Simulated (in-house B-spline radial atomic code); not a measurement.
Orbital energies and mean radii along the 12-electron series, configuration [Ne] 3s2. The effective charge is n√(-2ε), a non-relativistic measure. Computed with a B-spline radial code for spherical atoms: non-relativistic Hartree-Fock, average of the configuration, point nuclei.

For ions that NIST doesn't list, the configuration is carried over from the isoelectronic series.

This level leaves out relativity, spin-orbit splitting included, which matters for heavy ions.

| ion | Z | energy of 1s (Eh) | mean radius of 1s (bohr) | energy of 2s (Eh) | mean radius of 2s (bohr) | energy of 2p (Eh) | mean radius of 2p (bohr) | effective charge of 1s |
| --- | --- | --- | --- | --- | --- | --- | --- | --- |
| Db93+ | 105 | -5245.06 | 0.014378 | -1215.26 | 0.059014 | -1193.95 | 0.049723 | 102.42 |
| Sg94+ | 106 | -5347.94 | 0.014242 | -1240.04 | 0.05844 | -1218.52 | 0.049233 | 103.42 |
| Bh95+ | 107 | -5451.82 | 0.014108 | -1265.07 | 0.057876 | -1243.34 | 0.048753 | 104.42 |
| Hs96+ | 108 | -5556.7 | 0.013976 | -1290.35 | 0.057323 | -1268.41 | 0.048282 | 105.42 |
| Mt97+ | 109 | -5662.58 | 0.013847 | -1315.88 | 0.05678 | -1293.72 | 0.04782 | 106.42 |
| Ds98+ | 110 | -5769.45 | 0.013721 | -1341.66 | 0.056248 | -1319.29 | 0.047367 | 107.42 |
| Rg99+ | 111 | -5877.33 | 0.013596 | -1367.69 | 0.055726 | -1345.11 | 0.046922 | 108.42 |
| Cn100+ | 112 | -5986.21 | 0.013474 | -1393.98 | 0.055213 | -1371.18 | 0.046486 | 109.42 |
| Fl102+ | 114 | -6206.97 | 0.013236 | -1447.29 | 0.054215 | -1424.06 | 0.045637 | 111.42 |
| Mc103+ | 115 | -6318.84 | 0.013121 | -1474.32 | 0.05373 | -1450.88 | 0.045224 | 112.42 |
| Lv104+ | 116 | -6431.72 | 0.013007 | -1501.6 | 0.053253 | -1477.95 | 0.044819 | 113.42 |
| Ts105+ | 117 | -6545.6 | 0.012895 | -1529.13 | 0.052784 | -1505.27 | 0.044421 | 114.42 |
| Og106+ | 118 | -6660.48 | 0.012785 | -1556.91 | 0.052324 | -1532.84 | 0.044029 | 115.42 |

Question: How does the screening of 1s change?

Answer: Z less the effective charge goes from 2.58 at Z = 105 to 2.58 at Z = 118.

Time and hardware: 13 timed runs behind this needed 0.02 to 0.04 s of wall time each (median 0.03 s), on one thread (processor not recorded).
